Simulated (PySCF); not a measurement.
Two-component Hartree-Fock for Am⁶⁰⁺ (americium, charge +60)

Start: [Ar] 3d10 4s2 4p5; 4p1/2 filled at m_j = -1/2, +1/2; 4p3/2 filled at m_j = -1/2, +1/2, +3/2. Calculated with PySCF 2.14 in an uncontracted even-tempered set (16 s from 11 bohr⁻², ratio 2.8; 14 p from 14 bohr⁻², ratio 2.8; 8 d from 24 bohr⁻², ratio 2.8; 4 f from 60 bohr⁻², ratio 3): generalised Hartree-Fock with the X2C-1e Hamiltonian and a Gaussian nucleus; one run each with spin-orbit coupling (SO) switched off, then screened by Boettger's factors.

```tsv
spinor shell	electrons	ε, spin-free (eV)	ε, screened SO (eV)	weight of nominal j (screened SO)	rms radius, screened SO (bohr)
1s1/2	2	-129386.0	-129284.3	1.000	0.0145
2s1/2	2	-27554.5	-27520.0	1.000	0.0588
2p1/2	2	-23336.3	-26677.9	1.000	0.0491
3s1/2	2	-9599.7	-9586.6	1.000	0.149
3p1/2	2	-8410.2	-9218.4	1.000	0.141
3p3/2	4	-8410.2	-8116.2	1.000	0.159
3d3/2	4	-7433.8	-7560.3	1.000	0.137
3d5/2	6	-7433.8	-7338.8	1.000	0.142
4s1/2	2	-4551.3	-4546.9	1.000	0.311
4p1/2	2	-4125.5	-4390.1	1.000	0.301
4p3/2	3	-4125.5	-4027.7	1.000	0.323
```

**Question.** Where does 2p3/2 lie, and what is the 2p spin-orbit splitting (screened SO)?

**Answer.** At -22172.0 eV, 4506.0 eV above 2p1/2.

```tsv
quantity	spin-free	screened SO
E (hartree)	-27387.45521	-27497.42964
M_J	3/2	3/2
⟨J²⟩	3.750	3.750
⟨L²⟩	2.000	2.212
⟨S²⟩	0.750	0.963
```

Each row is a mean over spinors that exchange with the open shell spreads.

Breit and QED terms are absent; they matter most for the inner s and p1/2 levels.

Densities and radii are taken from the X2C orbitals without a picture-change correction, which distorts them close to the nucleus.

Without spin-orbit coupling the j labels of p, d and f shells carry no meaning; the spin-free column gives the mean over the occupied spinors of each nl shell.

Time and hardware: of two timed runs behind this, the shorter took 4.8 s of wall time and the longer 5.2 s, on one thread of Intel Xeon 6975P-C. The hosts were shared, so the times are rough. Work shared with other runs, such as the integrals, isn't counted.
